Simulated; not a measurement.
Values are calculated unless marked as measured or tabulated.
All-electron atom: Fr I in [Rn] 7s1.

Level of theory: Dirac Kohn-Sham, PBEsol, spin-unpolarised, spherical densities, finite nucleus; Fermi nuclear charge, rms radius 5.6951 fm (a radial shooting solver on a logarithmic mesh with Libxc functionals).

Energy parts (hartree):
part                       energy
total                 -24312.1751
kinetic                28939.6438
electron-nucleus      -62045.5116
Hartree                 9220.2657
exchange-correlation    -426.5730

Orbitals (lengths in bohr, moments of r in powers of bohr; <r^-3> diverges for s and p1/2; r(max) is where P^2 peaks):
orbital  occ.  eigenvalue (hartree)  <r^-3>    r(max)   <1/r>
1s1/2       2             -3714.158       -  0.008957   111.2
2s1/2       2             -678.8549       -   0.05279   27.81
2p1/2       2             -653.8843       -   0.03816   27.78
2p3/2       4             -547.0459   28860   0.04647   21.36
3s1/2       2             -167.4153       -    0.1487   10.17
3p1/2       2             -155.9754       -    0.1380   10.09
3p3/2       4             -131.7361    6987    0.1546   8.396
3d3/2       4             -113.0602    1236    0.1195   8.299
3d5/2       6             -108.0066   980.5    0.1239   7.940
4s1/2       2             -40.47493       -    0.3323   4.344
4p1/2       2             -35.39549       -    0.3288   4.237
4p3/2       4             -29.26007    1781    0.3618   3.653
4d3/2       4             -21.01427   291.1    0.3509   3.466
4d5/2       6             -19.87241   225.1    0.3607   3.340
4f5/2       6              -9.08907   52.92    0.3120   3.043
4f7/2       8              -8.80903   49.85    0.3164   2.996
5s1/2       2              -8.10336       -    0.7051   1.874
5p1/2       2              -6.23382       -    0.7310   1.760
5p3/2       4              -4.91596   379.5    0.8044   1.546
5d3/2       4              -2.21302   47.54    0.8936   1.301
5d5/2       6              -2.03027   36.12    0.9197   1.254
6s1/2       2              -1.03968       -     1.582  0.7423
6p1/2       2              -0.57390       -     1.777  0.6320
6p3/2       4              -0.40570   45.90     2.008  0.5440
7s1/2       1              -0.07982       -     4.611  0.2270

The highest occupied level is 7s1/2 at -2.172 eV. Summed over all electrons, <r^2> = 100.6 bohr^2, which gives a Langevin (diamagnetic) susceptibility term of -79.7 x 10^-6 cm^3/mol. The electron density at the nucleus is 4.081e+06 e/bohr^3. The density falls to 0.001 e/bohr^3 at r = 4.91 bohr. For comparison, the ionisation energy in NIST's Atomic Spectra Database is 4.073 eV (measured). In exact Kohn-Sham theory the highest level is minus the ionisation energy, but local and semilocal functionals leave it too shallow, through self-interaction and a potential that decays too fast; potentials with the right tail come closer.

Beside tabulated values, note that spin-unpolarised runs miss the spin-polarisation part of the exchange energy of open shells.

Time and hardware: the run behind this took 0.24 s on one thread (processor not recorded).
